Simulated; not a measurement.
Reactions of `[F][SnH]([Cl])[O][SiH3]`.

Isolated molecules relaxed with PBE0-D4/def2-TZVP; ΔE leaves out vibrations. CCSD(T)/CBS is the MP2 limit (def2-TZVPP, def2-QZVPP) plus CCSD(T) − MP2 in def2-TZVPP, frozen cores. This one scheme is used for every species. DFT in def2-TZVPP. B3LYP here is the variant with VWN-RPA as its local correlation; programs differ in this. def2 core potentials past Kr. For Ge, Mg, Se, Sn, W outer-core shells are correlated without core-valence functions, which leaves a few kJ/mol of doubt a bond. Scalar relativity is left out up to krypton. Each species was taken in one conformer, which may not be the lowest.

```csv
reaction,B3LYP-D4 (kJ/mol),PBE0-D4 (kJ/mol),CCSD(T)/CBS(def2) (kJ/mol)
`[F][SnH]([Cl])[O][SiH3]` + `N[SiH2][SeH]` → `[NH2][SnH]([F])[O][SiH3]` + `Cl[SiH2][SeH]`,48,46,43
`[F][SnH]([Cl])[O][SiH3]` → HCl + `[F][Sn][O][SiH3]`,12,35,36
`[F][SnH]([Cl])[O][SiH3]` + `C[N]=[W](=[O])([F])[O]C` → `C[O][SnH]([F])[O][SiH3]` + `C[N]=[W](=[O])([F])[Cl]`,49,48,41
`[F][SnH]([Cl])[O][SiH3]` + H–F → `[F][SnH]([F])[O][SiH3]` + HCl,32,39,36
`[F][SnH]([Cl])[O][SiH3]` + `C[O][MgH]` → `[MgH][O][SiH3]` + `C[O][SnH]([F])[Cl]`,-23,-23,-24
`[F][SnH]([Cl])[O][SiH3]` + `C=C(Cl)CC` → `[CH3][SnH]([Cl])[O][SiH3]` + `C=C(Cl)CF`,101,99,107
`[F][SnH]([Cl])[O][SiH3]` + `F[Si](F)(Cl)S[SiH2]Cl` → `[F][SnH]([F])[O][SiH3]` + `F[Si](Cl)(Cl)S[SiH2]Cl`,82,79,82
`[F][SnH]([Cl])[O][SiH3]` + `C[S][GeH]([F])[F]` → `C[S][SnH]([F])[Cl]` + `[F][GeH]([F])[O][SiH3]`,-36,-36,-35
`[F][SnH]([Cl])[O][SiH3]` → `[OH][SnH]([Cl])[SiH2]F`,10,0,16
```

Largest T1 diagnostic: 0.020, for `C[N]=[W](=[O])([F])[Cl]`.

Wall times of runs on species here (2 to 13 atoms): CCSD(T)/def2-QZVPP single point (3 runs), 0.75 to 25 s each on 2 threads, plus one NVIDIA H100 GPU for one of the runs; PBE0-D4/def2-TZVP vibrational analysis (16 runs), 1.2 s to 3.2 min each on 2 to 4 threads, plus one NVIDIA H100 GPU for 3 of the runs. They ran on various AMD EPYC and Arm Neoverse processors (where recorded). Some hosts and some GPUs were shared, so the times are rough. The program was a development build.
